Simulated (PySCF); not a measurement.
## Relativistic effects on the NMR shieldings of SnCl(OMe)3 (SMILES C[O][Sn]([Cl])([O]C)[O]C)

Bonds: Sn1-Cl2, Sn1-O3, Sn1-O8, Sn1-O13, O3-C4, O8-C9, O13-C14. C4 carries H5, H6, H7; C9 carries H10, H11, H12; C14 carries H15, H16, H17.

Calculated values (PySCF 2.14 with density-fitted X2C routines): GIAO shieldings, PBE0/pcSseg-1 (x2c-TZVPall-2c with s functions decontracted on Sn), no solvent, finite nuclei, structure from PBE0-D3(BJ)/def2-SVP.

Equivalent atoms are averaged.

Isotropic shieldings, scalar-relativistic X2C:
```json
{"atoms": "Sn1", "σ (ppm)": "2800"}
{"atoms": "O3/O8/O13", "σ (ppm)": "276.8"}
{"atoms": "C4/C9/C14", "σ (ppm)": "127.1"}
{"atoms": "H5/H6/H7/H10/H11/H12/H15/H16/H17", "σ (ppm)": "27.36"}
```

**Question.** Give the shieldings of the two-component calculation and the changes.

**Answer.** 
```json
{"atoms": "Sn1", "place against the nearest atom past Zn": "itself", "spin change": "+905", "σ, full (ppm)": "3705"}
{"atoms": "O3/O8/O13", "place against the nearest atom past Zn": "bonded", "spin change": "+3.0", "σ, full (ppm)": "279.9"}
{"atoms": "C4/C9/C14", "place against the nearest atom past Zn": "2 bonds away", "spin change": "+0.6", "σ, full (ppm)": "127.8"}
{"atoms": "H5/H6/H7/H10/H11/H12/H15/H16/H17", "place against the nearest atom past Zn": "3 bonds away", "spin change": "-0.03", "σ, full (ppm)": "27.33"}
```

Spin change: spin–orbit X2C less spin-free X2C; at a heavy nucleus it also holds the spin-dependent field terms, which shield all compounds of the element alike (a few ppm at F already). Among H and C the largest spin change is at C4/C9/C14 (2 bonds away): shielded by 0.6 ppm, so its chemical shift falls against a spin-free estimate.

**Question.** How much does spin–orbit coupling lower the total energy, and what happens to the HOMO–LUMO gap?

**Answer.** With screened-nuclear spin–orbit coupling the energy falls by 22.5 eV, nearly all of it in the cores of the heavy atoms; the gap stays at 6.12 eV.

Time and hardware: of two timed runs behind this (inputs of 17 atoms), the shorter took 2 min of wall time and the longer 6.3 min, on one thread of Arm Neoverse V1. The hosts were shared with other jobs.
